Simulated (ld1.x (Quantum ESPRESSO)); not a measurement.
# Pseudopotential generation for astatine: TM, PBE, fully relativistic.

```
Element                 : astatine (At)
Generator               : ld1.x (Quantum ESPRESSO) 7.5
Type                    : norm-conserving Troullier–Martins (Kleinman–Bylander form)
Functional              : PBE
Relativity              : fully relativistic
Frozen core             : [Xe] 4f14 5d10
Valence charge          : 7
Reference configuration : 6s2 6p4.5 (charge +0.5)
Partial waves           : 6s (bound): rc 1.35 bohr; 6p (bound): rc 1.60 bohr
Local potential         : all-electron potential smoothed inside 1.15 bohr (lloc = -2)
Core correction         : Bessel-smoothed model core inside 0.65 bohr
```

Open shells are filled in proportion to 2j + 1 (rel_dist='average').

All-electron outer shells of the reference configuration (PBE, scalar-relativistic, ld1.x):

| shell | level (eV) | outermost node (bohr) | outermost maximum (bohr) |
| --- | --- | --- | --- |
| 5d | -43.95 | 0.49 | 0.97 |
| 6s | -23.49 | 0.93 | 1.70 |
| 6p | -10.45 | 1.07 | 2.16 |

Q: Does the generator finish with these settings?

A: Yes, a potential is produced and its reference levels are reproduced.

Q: Estimate the cutoffs (Ry, on a coarse ladder) from which the occupation-weighted sum of valence levels, in a spherical-Bessel basis at the reference potential, stays within 10 and 1 mRy of its value at 400 Ry.

A: 110 Ry and 200 Ry.

Q: What does a ghost test show?

A: Ghost states, extra bound levels that the all-electron valence spectrum of the same l lacks: s at -103.2 eV, d at -45.4 eV, p3/2 at -36.4 eV, p1/2 at -26.7 eV. A true bound ghost makes a file unfit for plane-wave use.

Q: Tests: 6s2 6p5; 6s2 6p4; 6s2 6p3; 6s1 6p5; 6s2 6p2; 6s1 6p6; 6s2 6p1. Which has the largest error in its energy relative to the reference configuration, and how large is it?

A: 6s2 6p1, with -444 meV (all-electron minus pseudo) on +90.58 eV.

Cost: the calculation behind this took 2.9 s on one thread (processor not recorded).
